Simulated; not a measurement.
Reaction (homolysis of the Ge–O bond): `CC(C)[O][GeH2][F]` → `[F][GeH2]`• + `CC(C)[O]`•

Isolated molecules relaxed with PBE0-D4/def2-TZVP; ΔE leaves out vibrations. CCSD(T)/CBS is the MP2 limit (def2-TZVPP, def2-QZVPP) plus CCSD(T) − MP2 in def2-TZVPP, frozen cores. DFT in def2-TZVPP. B3LYP here is the variant with VWN-RPA as its local correlation; programs differ in this. No spin–orbit coupling; open shells (•) take unrestricted orbitals. For Ge outer-core shells are correlated without core-valence functions, which leaves a few kJ/mol of doubt a bond. Scalar relativity is left out up to krypton. Each species was taken in one conformer, which may not be the lowest.

```tsv
level	ΔE (eV)
B3LYP-D4	4.05
PBE0	3.99
HF/CBS(def2)	2.96
MP2/CBS(def2)	4.94
```

Q: What does CCSD(T)/CBS give? (Estimate.)

A: The calculation gave: +4.54 eV. The listed levels differ from it by -0.49, -0.55, -1.58, 0.40 eV.

Largest T1 diagnostic among the species: 0.017.

From PBE to PBE0 (25 % exact exchange), in def2-TZVPP and without D4, ΔE moves by +0.06 eV. In def2-TZVPP, CCSD(T) changes the Hartree–Fock value by +1.43 eV (the triples alone add +0.12 eV) and MP2 changes it by +1.84 eV; breaking electron pairs costs correlation energy, which Hartree–Fock lacks. At CCSD(T), def2-SVP lies −0.26 eV from the extrapolated value and def2-TZVPP −0.14 eV: correlation converges slowly with the basis, and small sets miss more of it in the bonded molecule than in its fragments.

CCSD(T)/CBS has its own doubt, a few kJ/mol and more with outer-core shells, so smaller differences from it don't rank the levels.

Wall times of runs on species here (4 to 15 atoms): CCSD(T)/def2-SVP single point (3 runs), 1.5 to 8.5 s each on 2 to 4 threads, plus one NVIDIA H100 GPU for one of the runs; PBE0-D4/def2-TZVP vibrational analysis (3 runs), 15 s to 1.8 min each on 2 to 4 threads, plus one NVIDIA H100 GPU for one of the runs. The processor wasn't recorded. Some GPUs were shared, and the program was a development build.
